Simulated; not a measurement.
Reactions of C2H9BO2Si, SMILES `COB(C)O[SiH3]`.

Program: an electronic-structure code. Geometries: PBE0-D4/def2-TZVP. ΔE: electronic, gas phase. CBS: MP2 limit from def2 TZ/QZ plus the TZ coupled-cluster correction, frozen cores. This one scheme is used for every species. DFT in def2-TZVPP. B3LYP here is the variant with VWN-RPA as its local correlation; programs differ in this. def2 core potentials past Kr. For In, Te, Ti outer-core shells are correlated without core-valence functions, which leaves a few kJ/mol of doubt a bond. Scalar relativity is left out up to krypton. Each species was taken in one conformer, which may not be the lowest.

```json
{"reaction": "`COB(C)O[SiH3]` + `[OH][In]([Cl])[Cl]` → `COB(C)O` + `[SiH3][O][In]([Cl])[Cl]`", "CCSD(T)/CBS(def2) (kcal/mol)": "?"}
{"reaction": "`COB(C)O[SiH3]` + `NC(F)(S)C=O` → `COB(S)O[SiH3]` + `CC(N)(F)C=O`", "CCSD(T)/CBS(def2) (kcal/mol)": "?"}
{"reaction": "`COB(C)O[SiH3]` → `CCB(O)O[SiH3]`", "CCSD(T)/CBS(def2) (kcal/mol)": "-11.0"}
{"reaction": "`COB(C)O[SiH3]` + HCl → `CB(Cl)O[SiH3]` + CH₃OH", "CCSD(T)/CBS(def2) (kcal/mol)": "9.6"}
{"reaction": "`COB(C)O[SiH3]` + `[NH2][Ti]([NH2])([NH2])[Cl]` → `CB(Cl)O[SiH3]` + `C[O][Ti]([NH2])([NH2])[NH2]`", "CCSD(T)/CBS(def2) (kcal/mol)": "18.1"}
{"reaction": "`COB(C)O[SiH3]` + `NC(F)S` → `COB(C)S` + `NC(F)O[SiH3]`", "CCSD(T)/CBS(def2) (kcal/mol)": "9.6"}
{"reaction": "`COB(C)O[SiH3]` + `C=N[SiH2]N` → `COB(C)N` + `C=N[SiH2]O[SiH3]`", "CCSD(T)/CBS(def2) (kcal/mol)": "-8.4"}
{"reaction": "`COB(C)O[SiH3]` + NH₃ → `CB(N)O[SiH3]` + CH₃OH", "CCSD(T)/CBS(def2) (kcal/mol)": "?"}
{"reaction": "`COB(C)O[SiH3]` + `OC(F)Cl` → `CB(F)O[SiH3]` + `COC(O)Cl`", "CCSD(T)/CBS(def2) (kcal/mol)": "-6.8"}
{"reaction": "`COB(C)O[SiH3]` + `ClC[TeH]` → `[SiH3][Te]CCl` + `COB(C)O`", "CCSD(T)/CBS(def2) (kcal/mol)": "6.7"}
```

Task: Fill in the missing values. (An estimate is asked.)

Result: the program gave: `COB(C)O[SiH3]` + `[OH][In]([Cl])[Cl]` → `COB(C)O` + `[SiH3][O][In]([Cl])[Cl]`: -2.9 kcal/mol; `COB(C)O[SiH3]` + `NC(F)(S)C=O` → `COB(S)O[SiH3]` + `CC(N)(F)C=O`: -17.8 kcal/mol; `COB(C)O[SiH3]` + NH₃ → `CB(N)O[SiH3]` + CH₃OH: +6.6 kcal/mol.

Largest T1 diagnostic: 0.025, for `[NH2][Ti]([NH2])([NH2])[Cl]`.

Wall-clock times of runs on species here (2 to 15 atoms): PBE0-D4/def2-TZVPP single point (26 runs), 0.2 to 22 s each on 2 to 4 threads, plus one NVIDIA H100 GPU for 4 of the runs; PBE0-D4/def2-TZVP vibrational analysis (19 runs), 1.5 s to 2.8 min each on 2 to 4 threads, plus one NVIDIA H100 GPU for one of the runs. They ran on various AMD EPYC, Arm Neoverse and Intel Xeon processors (where recorded). Some hosts and some GPUs were shared, so the times are rough. The program was a development build.
